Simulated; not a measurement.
Problem. Pa I, configuration [Rn] 5f2 7s2 7f1 (not the ground configuration). Calculated with a radial shooting solver on a logarithmic mesh with Libxc functionals: scalar-relativistic Kohn-Sham, PBE, spin-polarised, spherical densities, finite nucleus; open shells are filled with parallel spins first (spin-orbit coupling, left out, can overturn this in heavy ions); Fermi nuclear charge, rms radius 5.6995 fm. Some entries of the table are withheld. Estimate them.

orbital,occ.,eigenvalue (eV),<r> (bohr),r(max) (bohr)
1s down,1,-112894.3,0.01388,0.008291
1s up,1,-112894.3,0.01388,0.008291
2s up,1,-21027.48,0.05827,0.04913
2s down,1,-21027.48,0.05827,0.04913
2p up,3,-17547.44,0.05412,0.04184
2p down,3,-17547.44,0.05412,0.04184
3s up,1,-5293.236,0.1503,0.1390
3s down,1,-5293.083,0.1503,0.1390
3p up,3,-4323.792,0.1543,0.1414
3p down,3,-4323.634,0.1543,0.1414
3d up,5,-3465.431,0.1403,0.1156
3d down,5,-3465.309,0.1403,0.1155
4s up,1,-1342.910,0.3260,0.3097
4s down,1,-1342.808,0.3260,0.3097
4p up,3,-1025.878,0.3506,0.3304
4p down,3,-1025.794,0.3506,0.3304
4d up,5,-700.9683,0.3642,0.3337
4d down,5,-700.8778,0.3642,0.3337
4f up,7,-354.8256,0.3622,0.2908
4f down,7,-354.6790,0.3622,0.2908
5s up,1,-300.2928,0.6826,0.6466
5s down,1,-299.7703,0.6820,0.6463
5p up,3,-203.1267,0.7685,0.7182
5p down,3,-202.4039,0.7676,0.7176
5d up,5,-99.4472,0.9076,0.8157
5d down,5,-98.4843,0.9060,0.8145
6s up,1,-52.0503,(1),1.383
6s down,1,-50.9077,(2),1.385
6p up,3,-28.6354,1.844,1.647
6p down,3,-27.7142,1.856,1.653
5f up,2,-8.6364,1.539,1.112
7s up,1,-8.5169,(3),3.358
7s down,1,-8.2652,(4),3.394
7f up,1,-0.4004,26.88,30.99

Solution. 
(1) 6s up <r> (bohr): 1.506
(2) 6s down <r> (bohr): 1.510
(3) 7s up <r> (bohr): 3.760
(4) 7s down <r> (bohr): 3.792

Time and hardware: the calculation behind this needed 0.81 s (wall time) on one thread (processor not recorded).
